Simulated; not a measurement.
The numbers below are computed, except where a source is named.
Ba2+, 54 electrons, occupied as [Xe].

Code: a radial shooting solver on a logarithmic mesh with Libxc functionals. Model: Dirac Kohn-Sham, PBE, spin-unpolarised, spherical densities, point nucleus; speed of light set to 205.554 atomic units (1.5 times the physical value, a model run).

Energy parts (eV):
| part | energy |
|---|---|
| total | -217490.03 |
| kinetic | 223479.43 |
| electron-nucleus | -520103.16 |
| Hartree | 84410.17 |
| exchange-correlation | -5276.48 |

Orbitals (lengths in bohr, moments of r in powers of bohr):
orbital  occ.  eigenvalue (eV)   <1/r>
1s1/2       2        -36281.67   57.62
2s1/2       2        -5655.113   13.38
2p1/2       2        -5332.836   13.38
2p3/2       4        -5173.072   12.88
3s1/2       2        -1203.044   4.880
3p1/2       2        -1066.312   4.802
3p3/2       4        -1035.575   4.677
3d3/2       4        -787.4159   4.547
3d5/2       6        -780.4278   4.512
4s1/2       2        -245.2955   2.025
4p1/2       2        -195.4681   1.926
4p3/2       4        -189.0661   1.884
4d3/2       4        -104.7140   1.665
4d5/2       6        -103.5474   1.654
5s1/2       2         -44.4140  0.7857
5p1/2       2         -31.4320  0.6908
5p3/2       4         -30.5463  0.6770

The highest occupied level is 5p3/2 at -30.546 eV. The density falls to 0.001 e/bohr^3 at r = 3.76 bohr.

Timing: the calculation behind this took 0.12 s on one thread of Arm Neoverse V2. The host was shared, so the time is rough.
